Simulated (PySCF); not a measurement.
Excitations are Tamm–Dancoff values on a coarser integration grid. The basis has no diffuse functions, so Rydberg states are missing or too high.

Z-matrix (Å, degrees):
```
Si
H 1 1.4919
C 1 1.8001 2 120.01
H 3 1.0789 1 132.42 2 -75.15
Si 3 1.7336 4 135.98 1 -179.83
H 1 1.5944 2 103.35 3 98.66
Si 1 2.3407 2 112.07 6 111.01
H 7 1.4869 1 108.79 2 -162.77
H 7 1.4888 8 109.42 1 -121.72
H 7 1.4889 8 109.01 9 -118.49
```
Charge 0, multiplicity 1.

Task: Estimate the HOMO, LUMO, total energy, S1 excitation (TDA), brightest of the four lowest singlets (TDA), S1–T1 gap (TDA), dipole moment and HOMO–LUMO gap that PBE0-D3(BJ)/def2-TZVP run with PySCF returns for this input.

Result: 
HOMO: -6.69 eV
LUMO: -1.42 eV
total energy: -24755.51 eV
S1 excitation (TDA): 3.89 eV
brightest of the four lowest singlets (TDA): 4.64 eV
S1–T1 gap (TDA): 0.96 eV
dipole moment: 0.094 e·Å
HOMO–LUMO gap: 5.27 eV
